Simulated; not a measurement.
Results of a calculation; reference values are marked as such.
Fractional charge and spin in the 6p shell of astatine: the spin-up occupation runs from 2 to 3 and the spin-down occupation from 1 to 2; the fullest corner is At, [Hg] 6p(up 3, down 2). Level of theory: scalar-relativistic Kohn-Sham, PBE, spin-polarised, spherical densities, point nucleus (a radial shooting solver on a logarithmic mesh with Libxc functionals). Energy (eV) above the fullest corner. The planes named below are the two flat planes that join the four corners, with an edge along up + down = one added electron.

down \ up       2    2.25     2.5    2.75      3
1          29.136  23.548  18.493  13.963  9.948
1.25       23.738  18.723  14.229  10.247  6.768
1.5        18.860  14.406  10.460   7.015  4.058
1.75       14.494  10.588   7.178   4.255  1.806
2          10.630   7.260   4.373   1.957  0.000

Corners above the fullest one (they belong to At+ and the next ion): (up 3, down 1) 9.948 eV, (up 2, down 2) 10.630 eV, (up 2, down 1) 29.136 eV. With half an added electron in each spin the energy lies 0.171 eV from the planes, and with half an added electron in spin up alone -1.049 eV. The planes are only a guide here: the flat-plane condition holds for ground states with one frontier orbital, while this shell is degenerate and averaged over m.

Cost: 25 timed runs behind this needed 0.42 to 0.45 s of wall time each (median 0.44 s), on one thread (processor not recorded).
